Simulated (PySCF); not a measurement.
ClGe, charge +1, singlet, geometry from GFN2-xTB (a state made from the parent by changing its charge). Base run: WB97X/def2-SVP, TDA (PySCF).

Here is a job for PySCF.
```python
from pyscf import gto, scf, dft, tdscf

mol = gto.M(
    atom='''
Cl   -0.00000000   -0.00000000   -1.31702698
Ge    0.00000000    0.00000000    0.69967058
''',
    basis='def2-svp',
    charge=1,
    verbose=3,
)

mf = dft.RKS(mol)
mf.xc = 'wb97x'
mf.kernel()
td = mf.TDA()
td.nstates = 5
td.kernel()
td.analyze()
```

Each row names what was changed in the base input (with any setting that the change needs).

| change | first excitation (eV) | oscillator strength of the first | second (eV) | core-seconds (rough) |
|---|---|---|---|---|
| base | 5.69 | 0.068 | 5.69 | 10 |
| functional = lc_wpbe | 5.64 | 0.074 | 5.64 | 10 |
| basis = 6-31G* | 5.64 | 0.061 | 5.64 | 10 |
| functional = m062x | 5.49 | 0.088 | 5.49 | 10 |
| basis = def2-TZVPD | 5.59 | 0.059 | 5.59 | 50 |
| functional = bhandhlyp | 5.69 | 0.075 | 5.69 | 7 |
| nstates = 10 | 5.69 | 0.068 | 5.69 | 20 |
| conv_tol = 1e-3 | 5.69 | 0.068 | 5.69 | 6 |
| nstates = 2 | 5.69 | 0.068 | 5.69 | 7 |
| basis = def2-TZVP | 5.58 | 0.060 | 5.58 | 40 |
| functional = b3lyp | 5.32 | 0.000 | 5.51 | 5 |

An iterative solver can miss low states, so a row lists the states that it found.
